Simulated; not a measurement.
Calculated with an electronic-structure code (gas phase, PBE0-D4/def2-TZVP geometries, no zero-point term in ΔE). CCSD(T)/CBS is the MP2 limit (def2-TZVPP, def2-QZVPP) plus CCSD(T) − MP2 in def2-TZVPP, frozen cores. Each species was taken in one conformer, which may not be the lowest. Close contacts that the SMILES don't draw, and that count in the energies: F···Al 2.04 Å in `[OH][AlH][S]BF`.

Reaction (ligand exchange at a B–C bond): `OCCBF` + `[OH][AlH][SH]` → `[OH][AlH][S]BF` + ethanol

`OCCBF`:

Z-matrix (Å, degrees):
```
C
C 1 1.522
O 1 1.412 2 112.6
H 1 1.099 2 110.0 3 124.2
H 1 1.092 2 110.4 3 -118.0
B 2 1.555 1 116.6 3 -60.8
H 2 1.100 1 109.9 3 61.4
H 2 1.100 1 110.7 3 175.7
H 3 0.961 1 108.0 2 70.6
F 6 1.333 2 120.0 1 1.2
H 6 1.200 2 124.0 1 -178.7
```

`[OH][AlH][SH]`:

Cartesian coordinates in Å:
```
O -1.231 0.877 0.023
Al 0.242 0.330 -0.597
S 1.374 -1.289 0.339
H -1.675 0.543 0.799
H 0.808 1.014 -1.891
H 0.482 -1.475 1.327
```

`[OH][AlH][S]BF`:

Cartesian coordinates in Å:
```
O -2.033 0.547 0.269
Al -0.745 -0.021 -0.666
S 1.212 1.146 -0.607
B 1.558 -0.238 0.403
F 0.462 -1.113 0.555
H -1.965 1.219 0.944
H -1.034 -0.977 -1.873
H 2.545 -0.564 0.976
```

`CCO`:

Z-matrix (Å, degrees):
```
C
C 1 1.513
H 1 1.092 2 110.6
H 1 1.093 2 110.8 3 120.4
H 1 1.095 2 111.1 3 -120.1
O 2 1.413 1 112.9 3 56.8
H 2 1.099 1 110.2 3 -178.8
H 2 1.093 1 110.3 3 -60.9
H 6 0.961 2 108.2 1 58.8
```

```json
{"level": "SCS-MP2/def2-TZVPP", "ΔE (kJ/mol)": "-83.0"}
{"level": "CCSD/CBS(def2)", "ΔE (kJ/mol)": "-79.2"}
```

What does CCSD(T)/CBS give? (Best estimate.)

The calculation gave: -84.0 kJ/mol. The listed levels differ from it by 1.0, 4.8 kJ/mol.

Largest T1 diagnostic among the species: 0.014.

In def2-TZVPP, CCSD(T) changes the Hartree–Fock value by −19.4 kJ/mol (the triples alone add −4.8 kJ/mol) and MP2 changes it by −25.2 kJ/mol.

CCSD(T)/CBS has its own doubt, a few kJ/mol and more with outer-core shells, so smaller differences from it don't rank the levels.

Wall times of runs on species here (6 to 11 atoms): PBE0-D4/def2-TZVPP single point (4 runs), 1.9 to 4.5 s each on 2 to 4 threads; MP2/def2-QZVPP single point (4 runs), 7.5 to 28 s each on 2 to 4 threads; PBE0-D4/def2-TZVP relaxation (4 runs), 14 to 62 s each on 2 to 4 threads; CCSD(T)/def2-TZVPP single point (4 runs), 15 s to 2.4 min each on 2 to 4 threads; PBE0-D4/def2-TZVP vibrational analysis (3 runs), 43 s to 2.9 min each on 2 threads. They ran on Arm Neoverse V1 or Intel Xeon Platinum 8259CL (where recorded). Some hosts were shared, and the program was a development build.
